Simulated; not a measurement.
Isoelectronic series with 25 electrons, all held in the configuration [Ar] 3d5 4s2, which need not be the ground one along the series. Calculated with a radial shooting solver on a logarithmic mesh with Libxc functionals: scalar-relativistic Kohn-Sham, r2SCAN, spin-polarised, spherical densities, finite nucleus; open shells are filled with parallel spins first (spin-orbit coupling, left out, can overturn this in heavy ions); meta-GGA in the generalised Kohn-Sham scheme; Fermi nuclear charge, rms radius of each element as measured or else 0.836 A^(1/3) + 0.57 fm. Total energies (hartree) and orbital eigenvalues (hartree) (* marks an orbital that is empty in some or all of the ions):

ion	E (hartree)	3d down*	4s down	4s up	3d up
Mn	-1158.74197	-0.10063	-0.16745	-0.21163	-0.31998
Zn5+	-1785.75610	-4.19099	-2.61176	-2.67813	-4.58800
Br10+	-2559.75962	-11.40435	-6.84180	-6.93436	-11.95901
Zr15+	-3482.97861	-21.50025	-12.75569	-12.87517	-22.20752
Rh20+	-4558.64583	-34.43020	-20.35350	-20.50040	-35.28775
Sn25+	-5790.77561	-50.18062	-29.66080	-29.83578	-51.18714
Cs30+	-7184.1761	-68.75102	-40.71776	-40.92175	-69.90572
Nd35+	-8744.5534	-90.14778	-53.57698	-53.81114	-91.45011
Tb40+	-10478.6193	-114.3817	-68.30356	-68.56932	-115.8313
Yb45+	-12394.2508	-141.4669	-84.97643	-85.27550	-143.0635
Re50+	-14500.9720	-171.4200	-103.6918	-104.0263	-173.1634
Hg55+	-16809.8364	-204.2602	-124.5648	-124.9370	-206.1503
At60+	-19334.2495	-240.0087	-147.7353	-148.1484	-242.0456
Th65+	-22089.6926	-278.6891	-173.3702	-173.8277	-280.8727
Am70+	-25096.4332	-320.3256	-201.6822	-202.1887	-322.6561
Fm75+	-28379.5185	-364.9439	-232.9370	-233.4980	-367.4217
Db80+	-31967.7018	-412.5723	-267.4505	-268.0729	-415.1980
Ds85+	-35899.3569	-463.2389	-305.6349	-306.3273	-466.0133
Mc90+	-40225.0188	-516.9720	-348.0269	-348.7995	-519.8960

3d down drops below 4s down between Mn and Zn5+.

Timing: 19 timed runs behind this took 0.16 to 0.23 s of wall time each (median 0.17 s), on one thread (processor not recorded).
